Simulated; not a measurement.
Series: Si29H36 with surface Si-H replaced by Si-CH3. Isolated molecules, 0 K electronic values unless said otherwise. Each species was relaxed from one start; no search for lower structures was made at this level.

The HOMO from two functionals at the same geometries (PBE-D3(BJ)/def2-SVP), both: PBE-D3(BJ)/def2-SVP and PBE0-D3(BJ)/def2-SVP.

```csv
species,PBE-D3(BJ)/def2-SVP (eV)
0 of 12 monohydride sites (Si29H36 nanodot),-6.21
"1 of 12 monohydride sites (Si29H35(CH3)1 nanodot, groups spread as far apart as possible)",-6.14
"2 of 12 monohydride sites (Si29H34(CH3)2 nanodot, groups spread as far apart as possible)",-6.10
"4 of 12 monohydride sites (Si29H32(CH3)4 nanodot, groups spread as far apart as possible)",-6.01
"6 of 12 monohydride sites (Si29H30(CH3)6 nanodot, groups spread as far apart as possible)",-5.92
```

What does PBE0-D3(BJ)/def2-SVP give for each?


- 0 of 12 monohydride sites (Si29H36 nanodot): -7.17
- 1 of 12 monohydride sites (Si29H35(CH3)1 nanodot, groups spread as far apart as possible): -7.10
- 2 of 12 monohydride sites (Si29H34(CH3)2 nanodot, groups spread as far apart as possible): -7.07
- 4 of 12 monohydride sites (Si29H32(CH3)4 nanodot, groups spread as far apart as possible): -6.98
- 6 of 12 monohydride sites (Si29H30(CH3)6 nanodot, groups spread as far apart as possible): -6.89
Over these rows, drawn at random from the members with no instability flagged (it was tested for open shells, ions and some series alone), PBE minus PBE0-D3(BJ): mean +0.96 eV, from +0.96 eV to +0.97 eV.
